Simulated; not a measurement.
Correlation energies from several functionals, in hartree. Species: Cu+ [Ar] 3d10; Cn [Rn] 5f14 6d10 7s2; Li+ [He]; C4+ [He]. All-electron calculation, non-relativistic Kohn-Sham, exchange-only LDA, spin-polarised, spherical densities, point nucleus. Program: a radial shooting solver on a logarithmic mesh with Libxc functionals. Every spin shell is full or empty, so the densities are truly spherical. Functionals are evaluated on that one density, not self-consistently.

functional      Cu+       Cn        Li+        C4+
PW92        -2.5112  -12.201   -0.13341   -0.17243
VWN5        -2.5232  -12.248   -0.13405   -0.17335
PZ          -2.5066  -12.219   -0.13280   -0.17183
Wigner      -1.4915  -6.0860   -0.10121   -0.10703
LYP         -1.3492  -6.2563  -0.047557  -0.050183
P86         -1.4991  -8.2904  -0.044601  -0.057985
AM05        -2.3115  -11.578   -0.11618   -0.15029
OP (B88)    -1.3048  -6.1727  -0.060196  -0.071515
TPSS        -1.3262  -7.4112  -0.045180  -0.047858
revTPSS     -1.3472  -7.4633  -0.047931  -0.050133
r2SCAN      -1.3465  -7.4752  -0.040152  -0.042841
B95         -1.5826  -9.2830  -0.049650  -0.063787
Tao-Mo      -1.2607  -7.2878  -0.030608  -0.032541

Time and hardware: 4 timed runs behind this needed 0.05 to 0.34 s of wall time each, on one thread (processor not recorded).
